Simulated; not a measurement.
Isoelectronic series with 1 electrons, each ion in its NIST ground configuration. Method: scalar-relativistic Kohn-Sham, PBE, spin-unpolarised, spherical densities, finite nucleus; Fermi nuclear charge, rms radius of each element as measured or else 0.836 A^(1/3) + 0.57 fm; computed with a radial shooting solver on a logarithmic mesh with Libxc functionals. Total energies (hartree) and mean radii <r> (bohr):

ion     configuration  E (hartree)       1s
Sm61+             1s1   -2027.8935  0.02249
Tb64+             1s1   -2242.5906  0.02127
Er67+             1s1   -2470.4087  0.02016
Lu70+             1s1   -2711.9307  0.01912
W73+              1s1   -2967.7962  0.01816
Ir76+             1s1   -3238.6518  0.01727
Hg79+             1s1   -3525.2643  0.01643
Bi82+             1s1   -3828.5106  0.01564
Rn85+             1s1   -4149.2470  0.01490
Ac88+             1s1   -4488.8878  0.01420
U91+              1s1   -4848.1811  0.01353
Am94+             1s1   -5229.0667  0.01289
Cf97+             1s1   -5633.3419  0.01228
Md100+            1s1   -6062.3190  0.01170
Rf103+            1s1   -6518.3911  0.01114
Bh106+            1s1   -7004.4343  0.01059
Ds109+            1s1   -7522.7347  0.01006

Cost: 17 timed runs behind this needed 0.01 to 0.02 s of wall time each (median 0.02 s), on one thread (processor not recorded).
